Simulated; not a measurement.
Excited configurations of Am+: one electron is placed in a higher orbital outside [Rn] 5f7. The ground configuration is [Rn] 5f7 7s1. Method: scalar-relativistic Kohn-Sham, LDA (Slater exchange, Perdew-Wang correlation), spin-polarised, spherical densities, point nucleus; open shells are filled with parallel spins first (spin-orbit coupling, left out, can overturn this in heavy ions); computed with a radial shooting solver on a logarithmic mesh with Libxc functionals. Excitation = E - E(ground); binding = E(ion) - E, where the ion is the core of charge +2; n* = 2/sqrt(2 binding) in atomic units, and the quantum defect is n - n*.

outer orbital  excitation (eV)  binding (eV)     n*  quantum defect  eigenvalue (eV)  <r> (bohr)
6d                       2.299        10.178  2.312           3.688           -6.748       3.046
6f                       8.904         3.573  3.903           2.097           -2.582       8.546
7p                       4.269         8.208  2.575           4.425           -6.305       4.858
7d                       7.800         4.677  3.411           3.589           -3.578       7.737
7f                      10.092         2.385  4.777           2.223           -1.836       14.77

The Delta-SCF ionisation energy is 12.477 eV (NIST Atomic Spectra Database: 11.7 eV, semi-empirical). Self-interaction in the functional shifts the binding energies and quantum defects, so they are the method's values and not measured ones. Open shells are spherical and high-spin; term and fine-structure splittings are not resolved. Spin-orbit splitting is averaged out at the scalar-relativistic level.

Timing: 7 timed runs behind this took 0.49 to 0.53 s of wall time each (median 0.51 s), on one thread (processor not recorded).
